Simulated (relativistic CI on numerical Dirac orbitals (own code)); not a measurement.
# Fl102+: computed level list

Computed by Dirac-Coulomb-Breit CI, orbitals from a KLI potential per configuration, model QED (radiative potential, 1s self-energy scaled to tabulated hydrogen-like ionisation energies up to Z = 110 and extrapolated), unscaled Slater integrals (own radial code, finite nucleus).

Configurations in the expansion (outside the closed core [Ne]): 3s2, 3s 3p, 3p2, 3s 3d, 3d2, 3p 3d, 3p 4s, 3s 4s, 3d 4s, 3s 4p, 3s 4d, 3s 4f, 3s 5s, 3s 5p, 4s2, 3s 5d. Levels of other configurations are missing.

```tsv
No.	Configuration	Term	J	E (eV)	%	Landé g	Lifetime (s)	jj configuration (%)
1	3s2	1S	0	0.0	99			closed (99)
2	3s 3p	3P°	0	269.0	100			3s 3p1/2 (100)
3	3s 3p	3P°	1	299.1	68	1.283	2.34e-11	3s 3p1/2 (100)
4	3p2	3P	0	642.7	67		3.72e-12	3p1/2^2 (99)
5	3s 3p	3P°	2	3657.3	100	1.459	5.33e-12	3s 3p3/2 (100)
6	3s 3p	1P°	1	3721.3	68	1.128	4.05e-15	3s 3p3/2 (100)
7	3p2	1D	2	3985.2	45	1.100	5.32e-14	3p1/2 3p3/2 (68)
8	3p2	3P	1	3999.5	99	1.457	5.78e-15	3p1/2 3p3/2 (99)
9	3s 3d	3D	1	4025.1	99	0.478	6.44e-15	3s 3d3/2 (99)
10	3s 3d	3D	2	4063.9	46	1.090	3.25e-15	3s 3d3/2 (67)
11	3p 3d	3F°	2	4309.2	75	0.723	5.55e-12	3p1/2 3d3/2 (100)
12	3p 3d	3D°	1	4381.5	50	0.800	5.28e-15	3p1/2 3d3/2 (100)
13	3s 3d	3D	3	4624.1	100	1.296	3.04e-13	3s 3d5/2 (100)
14	3s 3d	1D	2	4654.3	63	1.031	1.82e-13	3s 3d5/2 (99)
15	3p 3d	3P°	2	4949.3	48	1.258	2.82e-13	3p1/2 3d5/2 (100)
16	3p 3d	3F°	3	4956.2	46	1.074	3.20e-13	3p1/2 3d5/2 (100)
17	3p2	3P	2	7399.2	66	1.295	2.73e-15	3p3/2^2 (100)
18	3p2	1S	0	7434.8	67		2.75e-15	3p3/2^2 (100)
19	3p 3d	3D°	2	7728.1	53	1.024	3.09e-15	3p3/2 3d3/2 (100)
20	3p 3d	3F°	3	7743.4	53	1.036	3.20e-15	3p3/2 3d3/2 (100)
21	3p 3d	3P°	1	7745.7	55	1.041	3.06e-15	3p3/2 3d3/2 (100)
22	3p 3d	3P°	0	7746.8	100		3.05e-15	3p3/2 3d3/2 (100)
23	3d2	3F	2	8076.8	69	0.756	3.55e-15	3d3/2^2 (100)
24	3d2	3P	0	8126.5	63		3.43e-15	3d3/2^2 (100)
25	3p 3d	3F°	4	8308.9	100	1.215	5.64e-15	3p3/2 3d5/2 (100)
26	3p 3d	1D°	2	8328.7	45	1.184	5.35e-15	3p3/2 3d5/2 (100)
27	3p 3d	3D°	3	8357.5	69	1.197	5.41e-15	3p3/2 3d5/2 (100)
28	3p 3d	1P°	1	8380.7	61	1.059	5.18e-15	3p3/2 3d5/2 (100)
29	3d2	3F	3	8669.9	100	1.049	6.98e-15	3d3/2 3d5/2 (100)
30	3d2	3P	2	8689.6	50	1.136	6.79e-15	3d3/2 3d5/2 (100)
31	3d2	1G	4	8693.4	78	1.020	7.18e-15	3d3/2 3d5/2 (100)
32	3d2	3P	1	8702.1	100	1.469	6.69e-15	3d3/2 3d5/2 (100)
33	3d2	3F	4	9277.4	78	1.162	1.54e-13	3d5/2^2 (100)
34	3d2	1D	2	9297.1	48	1.170	1.37e-13	3d5/2^2 (100)
35	3d2	1S	0	9343.9	62		1.03e-13	3d5/2^2 (100)
36	3s 4s	3S	1	9945.5	100	1.959	1.44e-15	3s 4s (100)
37	3s 4s	1S	0	9978.0	100		1.47e-15	3s 4s (100)
38	3s 4p	3P°	0	10084.8	100		4.70e-15	3s 4p1/2 (100)
39	3s 4p	3P°	1	10086.2	67	1.291	1.60e-15	3s 4p1/2 (100)
40	3p 4s	3P°	0	10263.8	100		1.85e-15	3p1/2 4s (100)
41	3p 4s	3P°	1	10266.3	67	1.291	1.62e-15	3p1/2 4s (100)
42	3s 4p	3P°	2	11451.4	100	1.471	7.80e-15	3s 4p3/2 (100)
43	3s 4p	1P°	1	11460.6	67	1.154	4.87e-15	3s 4p3/2 (100)
44	3s 4d	3D	1	11586.5	100	0.488	1.72e-15	3s 4d3/2 (100)
45	3s 4d	3D	2	11587.2	61	1.072	1.71e-15	3s 4d3/2 (100)
46	3s 4d	3D	3	11844.3	100	1.309	1.27e-15	3s 4d5/2 (100)
47	3s 4d	1D	2	11847.5	61	1.053	1.27e-15	3s 4d5/2 (100)
48	3s 4f	3F°	2	11912.2	100	0.654	5.71e-16	3s 4f5/2 (100)
49	3s 4f	3F°	3	11916.3	63	1.027	5.68e-16	3s 4f5/2 (100)
50	3s 4f	3F°	4	12023.6	100	1.227	6.15e-16	3s 4f7/2 (100)
51	3s 4f	1F°	3	12033.0	63	1.018	6.17e-16	3s 4f7/2 (100)
52	3p 4s	3P°	2	13668.7	100	1.465	1.70e-15	3p3/2 4s (100)
53	3p 4s	1P°	1	13677.1	67	1.127	1.05e-15	3p3/2 4s (100)
54	3d 4s	3D	1	13995.6	100	0.460	1.24e-15	3d3/2 4s (100)
55	3d 4s	3D	2	13997.6	61	1.066	1.24e-15	3d3/2 4s (100)
56	3s 5s	3S	1	14259.9	100	1.964	1.91e-15	3s 5s (100)
57	3s 5s	1S	0	14271.8	100		1.99e-15	3s 5s (100)
58	3s 5p	3P°	0	14326.8	100		3.25e-15	3s 5p1/2 (100)
59	3s 5p	3P°	1	14327.3	67	1.297	1.92e-15	3s 5p1/2 (100)
60	3d 4s	3D	3	14600.9	100	1.301	1.48e-15	3d5/2 4s (100)
61	3d 4s	1D	2	14605.6	61	1.031	1.51e-15	3d5/2 4s (100)
62	3s 5p	3P°	2	15005.5	100	1.477	9.82e-15	3s 5p3/2 (100)
63	3s 5p	1P°	1	15009.0	67	1.164	5.52e-15	3s 5p3/2 (100)
64	3s 5d	3D	1	15070.9	100	0.497	2.17e-15	3s 5d3/2 (100)
65	3s 5d	3D	2	15071.3	61	1.077	2.15e-15	3s 5d3/2 (100)
66	3s 5d	3D	3	15203.5	100	1.314	1.73e-15	3s 5d5/2 (100)
67	3s 5d	1D	2	15205.0	61	1.061	1.71e-15	3s 5d5/2 (100)
68	4s2	1S	0	19978.2	100		7.32e-16	closed (100)
```

Energies count from the lowest computed level; ° marks odd parity; lifetimes are radiative, by E1, M1, E2, M2 decay to levels of this space only; some are left blank where a channel outside the calculation adds to the decay or the decay crosses a small, uncertain gap. Filled j subshells are mostly left out of the jj labels.

The mean weight of the leading LS term, summed over parents, in these 68 levels is 78 %, and that of the leading jj configuration (from the same eigenvectors) 99 %, so jj coupling describes them better and the LS labels are nominal.

At this charge energies of transitions that change n are usually good to better than 1 %, and those within a shell (Δn = 0) to a few per cent.

LS names give the leading component of a level, which can be under half, so a name can repeat, a term be missing and a line seem to break the LS rules.

Timing: the calculation behind this took 1.3 s of wall time on one thread (processor not recorded).
